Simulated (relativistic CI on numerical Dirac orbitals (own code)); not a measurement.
## Md4+: 6p photoemission

Computed with this model: Dirac-Coulomb-Breit CI, orbitals from a KLI potential per configuration, QED by a radiative potential, valence Slater integrals scaled by 0.8, multiplet model of photoemission in the sudden approximation; configurations [Rn] 5f11 → [Xe] 4f14 5d10 5f11 6s2 6p5; 80 K; Lorentzian 0.56 eV and Gaussian 0.5 eV FWHM. Energies are those of the free ion, without screening or charge transfer. The energies are binding energies and can lie tens of eV above those of solids. S is read from ⟨S²⟩ = S(S + 1).

free ion: ground-state S = 1.41, centroid 76.37 eV. Peaks (eV, height): 69.3 (100), 70.1 (81), 73.0 (10), 88.9 (61), 89.5 (66).

Strongest unbroadened transitions for free ion:

```csv
Energy (eV),Relative strength
69.01,100.0
69.47,84.7
70.11,23.9
70.20,66.8
70.57,4.1
70.63,16.9
71.23,3.2
71.58,17.3
71.63,0.9
71.77,2.7
72.62,1.3
72.80,5.2
73.16,2.1
73.25,2.0
73.37,4.1
73.82,2.1
88.83,78.3
89.58,88.6
```
